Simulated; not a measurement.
Values are calculated unless marked as measured or tabulated.
Pd2+, configuration [Ar] 3d10 4p6 4d8 5d2 (not the ground configuration).

Level of theory: Dirac Kohn-Sham, OLYP, spin-unpolarised, spherical densities, point nucleus; open shells fill j = l - 1/2 first (a radial shooting solver on a logarithmic mesh with Libxc functionals).

Energy parts (hartree):
part                        energy
total                  -5039.67992
kinetic                 5263.56353
electron-nucleus      -12142.13017
Hartree                 1983.21845
exchange-correlation    -144.33173

Orbitals (lengths in bohr, moments of r in powers of bohr; <r^-3> diverges for s and p1/2; r(max) is where P^2 peaks):
[
 {"orbital": "1s1/2", "occ.": "2", "eigenvalue (hartree)": "-889.4902", "<r^2>": "0.001371", "<r^-3>": "-", "r(max)": "0.02065", "small-component weight": "2.83e-02"},
 {"orbital": "2s1/2", "occ.": "2", "eigenvalue (hartree)": "-131.5679", "<r^2>": "0.02250", "<r^-3>": "-", "r(max)": "0.1169", "small-component weight": "5.91e-03"},
 {"orbital": "2p1/2", "occ.": "2", "eigenvalue (hartree)": "-122.1954", "<r^2>": "0.01685", "<r^-3>": "-", "r(max)": "0.09050", "small-component weight": "5.92e-03"},
 {"orbital": "2p3/2", "occ.": "4", "eigenvalue (hartree)": "-116.3371", "<r^2>": "0.01818", "<r^-3>": "3252", "r(max)": "0.09467", "small-component weight": "5.69e-03"},
 {"orbital": "3s1/2", "occ.": "2", "eigenvalue (hartree)": "-25.27991", "<r^2>": "0.1641", "<r^-3>": "-", "r(max)": "0.3419", "small-component weight": "1.65e-03"},
 {"orbital": "3p1/2", "occ.": "2", "eigenvalue (hartree)": "-21.57910", "<r^2>": "0.1597", "<r^-3>": "-", "r(max)": "0.3284", "small-component weight": "1.60e-03"},
 {"orbital": "3p3/2", "occ.": "4", "eigenvalue (hartree)": "-20.55475", "<r^2>": "0.1689", "<r^-3>": "577.9", "r(max)": "0.3381", "small-component weight": "1.53e-03"},
 {"orbital": "3d3/2", "occ.": "4", "eigenvalue (hartree)": "-14.00786", "<r^2>": "0.1499", "<r^-3>": "88.21", "r(max)": "0.2802", "small-component weight": "1.42e-03"},
 {"orbital": "3d5/2", "occ.": "6", "eigenvalue (hartree)": "-13.80299", "<r^2>": "0.1527", "<r^-3>": "83.26", "r(max)": "0.2830", "small-component weight": "1.40e-03"},
 {"orbital": "4p1/2", "occ.": "2", "eigenvalue (hartree)": "-3.66570", "<r^2>": "1.103", "<r^-3>": "-", "r(max)": "0.8807", "small-component weight": "3.78e-04"},
 {"orbital": "4p3/2", "occ.": "4", "eigenvalue (hartree)": "-3.48894", "<r^2>": "1.163", "<r^-3>": "99.99", "r(max)": "0.9039", "small-component weight": "3.62e-04"},
 {"orbital": "4d3/2", "occ.": "4", "eigenvalue (hartree)": "-1.65935", "<r^2>": "1.728", "<r^-3>": "10.71", "r(max)": "1.020", "small-component weight": "2.52e-04"},
 {"orbital": "4d5/2", "occ.": "4", "eigenvalue (hartree)": "-1.63498", "<r^2>": "1.759", "<r^-3>": "10.06", "r(max)": "1.029", "small-component weight": "2.48e-04"},
 {"orbital": "5d3/2", "occ.": "2", "eigenvalue (hartree)": "-0.40626", "<r^2>": "17.21", "<r^-3>": "0.9483", "r(max)": "3.541", "small-component weight": "3.10e-05"},
 {"orbital": "5d5/2", "occ.": "0", "eigenvalue (hartree)": "-0.40411", "<r^2>": "17.39", "<r^-3>": "0.8998", "r(max)": "3.558", "small-component weight": "3.08e-05"}
]

The highest occupied level is 5d3/2 at -11.055 eV. The density falls to 0.001 e/bohr^3 at r = 5.08 bohr. Summed over all electrons, <r^2> = 58.23 bohr^2, which gives a Langevin (diamagnetic) susceptibility term of -46.1 x 10^-6 cm^3/mol.

Run on one thread of a shared host, so times are rough (Arm Neoverse V2): 0.11 s of CPU time, 0.11 s wall, 14 iterations on 2541 mesh points.
